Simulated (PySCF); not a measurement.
Compound: Cu(py)Br, C₅H₅BrCuN (singlet state).
SMILES: `[Br][Cu]<-[n]1ccccc1`

Theory: TDDFT CAM-B3LYP/def2-SVPD, vertical, gas phase, core orbitals frozen in the response (PySCF 2.14.0, density-fitted response routines). Isolated species at its PBE0-D3(BJ)/def2-SVP geometry, gas phase. Relativistic effects, spin–orbit coupling among them, are left out although an element past zinc is present.

```csv
state,λ (nm),E (eV),f,symmetry,"main configurations (H = HOMO, L = LUMO)"
S1,306.7,4.04,0.0018,–,"H-2→L (88%), H-5→L (9%)"
S2,296.1,4.19,0.0000,–,"H-1→L (87%), H-7→L (11%)"
S3,293.2,4.23,0.095,A1,"H→L (88%), H-6→L (8%)"
S4,254.3,4.87,0.0008,–,"H-3→L (64%), H→L+1 (27%)"
S5,253.5,4.89,0.0002,–,H-4→L (96%)
S6,252.8,4.90,0.0004,–,"H→L+1 (56%), H-3→L (33%)"
S7,251.2,4.94,0.0000,–,"H-2→L+1 (90%), H-5→L+1 (9%)"
S8,246.3,5.03,0.0003,–,H-1→L+1 (93%)
S9,244.4,5.07,0.022,B1 or B2,"H→L+2 (56%), H→L+3 (23%)"
S10,241.6,5.13,0.021,B1 or B2,"H-1→L+2 (56%), H-1→L+3 (24%)"
S11,224.0,5.53,0.0027,A1,"H-6→L (39%), H-2→L+2 (31%), H-2→L+3 (9%)"
S12,221.3,5.60,0.049,B1 or B2,"H-8→L (72%), H-9→L+1 (12%), H→L+1 (10%)"
S13,217.0,5.71,0.0000,–,"H-7→L (81%), H-1→L (11%)"
S14,215.5,5.75,0.0000,–,"H-5→L (75%), H-10→L (12%), H-2→L (9%)"
S15,213.8,5.80,0.0047,A1,"H-3→L+1 (41%), H-6→L (24%), H-2→L+2 (16%)"
```

Triplets, Tamm–Dancoff:

| state | E (eV) | λ (nm) | main configurations (H = HOMO, L = LUMO) |
| --- | --- | --- | --- |
| T1 | 3.80 | 326.4 | H→L (59%), H-6→L (22%), H-9→L (8%) |
| T2 | 3.92 | 316.0 | H-2→L (84%), H-5→L (12%) |
| T3 | 4.16 | 297.8 | H-1→L (86%), H-7→L (11%) |
| T4 | 4.40 | 281.6 | H-8→L (87%) |

The lowest singlet lies at 4.04 eV (307 nm, ultraviolet) and is very weak; its leading configuration is HOMO-2→LUMO (88%). The most intense listed level is S3 at 4.23 eV (293 nm, f = 0.095), 0.19 eV above S1. For S1 the Löwdin share of copper is 64% in HOMO-2 and at most 13% in LUMO; for S3 the Löwdin share of copper is 20% in HOMO and at most 13% in LUMO. Weighted by f, the mean energy of these states is 4.82 eV. Orbital energies (eV): HOMO-3 -9.21, HOMO-2 -8.17, HOMO-1 -7.63, HOMO -7.59, LUMO -1.26, LUMO+1 -0.63, LUMO+2 0.39. The listed states span 1.76 eV, and the widest gap between neighbours is 0.65 eV (S3 to S4). No computed singlet lies in the visible range (380 to 750 nm); the lowest, at 307 nm, stands 0.78 eV above its violet end (3.26 eV). Symmetry labels in C2v follow from the direction of the transition dipole and are given only for states with f of 0.002 or more; B1 and B2 swap with the choice of axes. Only the lowest 15 singlets were computed, as vertical energies without vibronic structure.

Time: 4.0 min wall (grids of density and orbitals included); peak memory 1.4 GiB. Hardware: an Intel Xeon at 2.50 GHz with one thread, on a shared host.
